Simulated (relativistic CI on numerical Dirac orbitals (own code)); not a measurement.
## Level scheme of Ds⁴⁹⁺

Method of calculation: Dirac-Coulomb-Breit CI, separate exchange-only KLI orbitals for each configuration, model QED (radiative potential, 1s self-energy scaled to tabulated hydrogen-like ionisation energies), unscaled Slater integrals (own radial code, finite nucleus).

Configurations in the expansion (outside the closed core [Kr]): 4d¹⁰4f¹⁴5s, 4d¹⁰4f¹⁴5p, 4d¹⁰4f¹⁴5d, 4d¹⁰4f¹³5s², 4d¹⁰4f¹⁴5f, 4d¹⁰4f¹²5s5p², 4d¹⁰4f¹⁴5g, 4d¹⁰4f¹³5s5p, 4d¹⁰4f¹³5p², 4d¹⁰4f¹²5s²5p, 4d¹⁰4f¹²5s5d², 4d⁹4f¹⁴5s², 4d¹⁰4f¹³5p5d, 4d¹⁰4f¹⁴6s, 4d¹⁰4f¹³5s5d, 4d¹⁰4f¹²5s²5d. Levels of other configurations are missing.

The lowest level is 4d¹⁰4f¹⁴5s ²S1/2, with 100 % of that term; Hund's rules for 4d¹⁰4f¹⁴5s give ²S with J = 1/2, in agreement.

```
No.  Configuration  Term     J  E (10³ cm⁻¹)    %  Next component (%)  Landé g            jj configuration (%)
  1     4d¹⁰4f¹⁴5s    ²S   1/2           0.0  100                        1.994                        5s (100)
  2     4d¹⁰4f¹⁴5p   ²P°   1/2         882.8  100                        0.658                     5p1/2 (100)
  3     4d¹⁰4f¹⁴5p   ²P°   3/2        2876.6  100                        1.329                     5p3/2 (100)
  4    4d¹⁰4f¹³5s²   ²F°   7/2        3026.6  100                        1.134                   4f7/2^7 (100)
  5    4d¹⁰4f¹³5s²   ²F°   5/2        3300.3  100                        0.847           4f5/2^5 4f7/2^8 (100)
  6   4d¹⁰4f¹³5s5p    ⁴D   7/2        3810.9   31               27 ⁴F    1.178          4f7/2^7 5s 5p1/2 (100)
  7   4d¹⁰4f¹³5s5p    ²G   9/2        3873.3   41               33 ⁴G    1.179          4f7/2^7 5s 5p1/2 (100)
  8   4d¹⁰4f¹³5s5p    ²G   7/2        3874.2   33               28 ²F    1.107          4f7/2^7 5s 5p1/2 (100)
  9   4d¹⁰4f¹³5s5p    ²D   5/2        3877.1   39               26 ²F    1.081          4f7/2^7 5s 5p1/2 (100)
 10   4d¹⁰4f¹³5s5p    ⁴G   5/2        4086.7   56               16 ²F    0.767  4f5/2^5 4f7/2^8 5s 5p1/2 (100)
 11   4d¹⁰4f¹³5s5p    ²G   7/2        4149.0   42               31 ⁴G    0.985  4f5/2^5 4f7/2^8 5s 5p1/2 (100)
 12   4d¹⁰4f¹³5s5p    ²D   5/2        4153.1   29               28 ²F    0.982  4f5/2^5 4f7/2^8 5s 5p1/2 (100)
 13   4d¹⁰4f¹³5s5p    ⁴F   3/2        4153.7   43               39 ²D    0.663   4f5/2^5 4f7/2^8 5s 5p1/2 (93)
 14     4d¹⁰4f¹⁴5d    ²D   3/2        4204.6   94   3 4d¹⁰4f¹³5s5p ⁴F    0.785                      5d3/2 (94)
 15     4d¹⁰4f¹⁴5d    ²D   5/2        4546.6  100                        1.196                     5d5/2 (100)
 16    4d¹⁰4f¹³5p²   ²F°   7/2        4802.6   38              18 ⁴F°    1.134           4f7/2^7 5p1/2^2 (100)
 17    4d¹⁰4f¹³5p²   ²F°   5/2        5082.1   42              29 ⁴G°    0.847   4f5/2^5 4f7/2^8 5p1/2^2 (100)
 18   4d¹⁰4f¹³5s5p    ⁴G  11/2        5819.5  100                        1.265          4f7/2^7 5s 5p3/2 (100)
 19   4d¹⁰4f¹³5s5p    ²D   3/2        5836.4   74               23 ⁴D    0.867          4f7/2^7 5s 5p3/2 (100)
 20   4d¹⁰4f¹³5s5p    ⁴D   5/2        5841.9   38               30 ²F    1.145          4f7/2^7 5s 5p3/2 (100)
 21   4d¹⁰4f¹³5s5p    ²F   7/2        5850.7   34               29 ⁴D    1.221          4f7/2^7 5s 5p3/2 (100)
 22   4d¹⁰4f¹³5s5p    ⁴F   9/2        5852.0   55               27 ²G    1.236          4f7/2^7 5s 5p3/2 (100)
 23   4d¹⁰4f¹³5s5p    ²D   5/2        5935.7   67               20 ²F    1.111           4f7/2^7 5s 5p3/2 (99)
 24   4d¹⁰4f¹³5s5p    ²G   9/2        5944.8   71               15 ⁴F    1.145           4f7/2^7 5s 5p3/2 (99)
 25   4d¹⁰4f¹³5s5p    ²F   7/2        5966.5   67               17 ²G    1.117           4f7/2^7 5s 5p3/2 (99)
 26   4d¹⁰4f¹³5s5p    ⁴D   1/2        6080.0  100                       -0.016  4f5/2^5 4f7/2^8 5s 5p3/2 (100)
 27   4d¹⁰4f¹³5s5p    ⁴D   3/2        6098.7   63               24 ⁴F    0.947  4f5/2^5 4f7/2^8 5s 5p3/2 (100)
 28   4d¹⁰4f¹³5s5p    ²G   9/2        6109.1   60               36 ⁴G    1.134  4f5/2^5 4f7/2^8 5s 5p3/2 (100)
 29   4d¹⁰4f¹³5s5p    ⁴F   5/2        6121.1   48               22 ⁴D    1.059   4f5/2^5 4f7/2^8 5s 5p3/2 (99)
 30   4d¹⁰4f¹³5s5p    ⁴F   7/2        6126.0   32               29 ⁴G    1.094  4f5/2^5 4f7/2^8 5s 5p3/2 (100)
 31     4d¹⁰4f¹⁴5f   ²F°   5/2        6154.6  100                        0.852                     5f5/2 (100)
 32   4d¹⁰4f¹³5s5p    ²D   3/2        6207.2   71               27 ⁴F    0.687   4f5/2^5 4f7/2^8 5s 5p3/2 (99)
 33   4d¹⁰4f¹³5s5p    ²G   7/2        6221.5   68               17 ²F    0.952  4f5/2^5 4f7/2^8 5s 5p3/2 (100)
 34   4d¹⁰4f¹³5s5p    ²F   5/2        6238.6   68               14 ⁴G    0.874   4f5/2^5 4f7/2^8 5s 5p3/2 (99)
 35     4d¹⁰4f¹⁴5f   ²F°   7/2        6251.0  100                        1.139                     5f7/2 (100)
 36    4d¹⁰4f¹³5p²   ⁴F°   9/2        6752.1   54              31 ⁴G°    1.241       4f7/2^7 5p1/2 5p3/2 (100)
 37    4d¹⁰4f¹³5p²   ²F°   5/2        6764.1   49              27 ⁴F°    0.981        4f7/2^7 5p1/2 5p3/2 (99)
 38    4d¹⁰4f¹³5p²   ²H°  11/2        6767.8   65              32 ⁴G°    1.142        4f7/2^7 5p1/2 5p3/2 (97)
 39    4d¹⁰4f¹³5p²   ²P°   3/2        6768.6   58              29 ²D°    1.134        4f7/2^7 5p1/2 5p3/2 (97)
 40    4d¹⁰4f¹³5p²   ²D°   5/2        6779.8   68              20 ⁴D°    1.192        4f7/2^7 5p1/2 5p3/2 (97)
 41    4d¹⁰4f¹³5p²   ²G°   7/2        6779.9   42              22 ⁴D°    1.086        4f7/2^7 5p1/2 5p3/2 (99)
 42    4d¹⁰4f¹³5p²   ²F°   7/2        6792.6   56              32 ⁴D°    1.211        4f7/2^7 5p1/2 5p3/2 (98)
 43    4d¹⁰4f¹³5p²   ²G°   9/2        6800.5   70              20 ⁴G°    1.116        4f7/2^7 5p1/2 5p3/2 (98)
 44  4d¹⁰4f¹²5s²5p   ⁴G°  11/2        6938.3   56              23 ²H°    1.184              4f7/2^6 5p1/2 (99)
 45  4d¹⁰4f¹²5s²5p   ²I°  13/2        6946.7   43              26 ⁴I°    1.107              4f7/2^6 5p1/2 (99)
```

Energies count from the lowest computed level; ° marks odd parity. Filled j subshells are mostly left out of the jj labels.

The mean weight of the leading LS term, summed over parents, in these 45 levels is 64 %, and that of the leading jj configuration (from the same eigenvectors) 99 %, so jj coupling describes them better and the LS labels are nominal.

At this charge energies of transitions that change n are usually good to better than 1 %, and those within a shell (Δn = 0) to a few per cent.

LS names give the leading component of a level, which can be under half, so a name can repeat, a term be missing and a line seem to break the LS rules.

Timing: the run behind this took 1.3 s (wall time) on one thread (processor not recorded).
